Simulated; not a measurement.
Reactions of B2GeH6, SMILES `B[BH][GeH3]`.

Calculated with an electronic-structure code (gas phase, PBE0-D4/def2-TZVP geometries, no zero-point term in ΔE). CCSD(T)/CBS is the MP2 limit (def2-TZVPP, def2-QZVPP) plus CCSD(T) − MP2 in def2-TZVPP, frozen cores. This one scheme is used for every species. Double bonds are as drawn, so ΔE can hold a change between cis and trans. Functionals use def2-TZVPP. Elements past krypton have def2 core potentials. For Ge, In, Se, Sn outer-core shells are correlated without core-valence functions, which leaves a few kJ/mol of doubt a bond. Scalar relativity is left out up to krypton. Each species was taken in one conformer, which may not be the lowest.

```tsv
reaction	r2SCAN-D4 (kJ/mol)	CCSD/CBS(def2) (kJ/mol)	HF/CBS(def2) (kJ/mol)	CCSD(T)/CBS(def2) (kJ/mol)
`B[BH][GeH3]` + `C=[CH][InH][Cl]` → `[Cl][InH][GeH3]` + `BBC=C`	-76	-78	-96	-75
`B[BH][GeH3]` + `[AlH2][O][SiH2][AlH2]` → `BB[O][AlH2]` + `[AlH2][SiH2][GeH3]`	-46	-45	-43	-47
`B[BH][GeH3]` + `BC` → `C[BH][GeH3]` + `BB`	17	12	9	13
`B[BH][GeH3]` + `O/C=C/[SiH2]O` → `O[SiH2][BH][GeH3]` + `B/C=C/O`	-9	-11	-14	-12
`B[BH][GeH3]` + CH₄ → `C[BH][GeH3]` + BH₃	31	14	4	16
`B[BH][GeH3]` + `O[SiH3]` → `O[SiH2][BH][GeH3]` + BH₃	44	31	29	31
`B[BH][GeH3]` + H₂Se → `[GeH3][SeH]` + `BB`	-43	-49	-70	-46
`B[BH][GeH3]` + `CO[CH2][AlH][SiH3]` → `BBCOC` + `[SiH3][AlH][GeH3]`	-42	-47	-62	-43
`B[BH][GeH3]` + `C#CC` → `BC#C` + `C[BH][GeH3]`	-64	-69	-74	-70
`B[BH][GeH3]` + `[Cl][SnH3]` → `BBCl` + `[GeH3][SnH3]`	-32	-38	-34	-39
```

Largest T1 diagnostic: 0.014, for `BC#C`.

Wall times of runs on species here (3 to 14 atoms): PBE0-D4/def2-TZVPP single point (26 runs), 0.25 to 13 s each; PBE0-D4/def2-TZVP vibrational analysis (20 runs), 1.7 s to 7.1 min each. They ran on 2 to 4 threads of various AMD EPYC, Arm Neoverse and Intel Xeon processors (where recorded). Some hosts were shared, so the times are rough. The program was a development build.
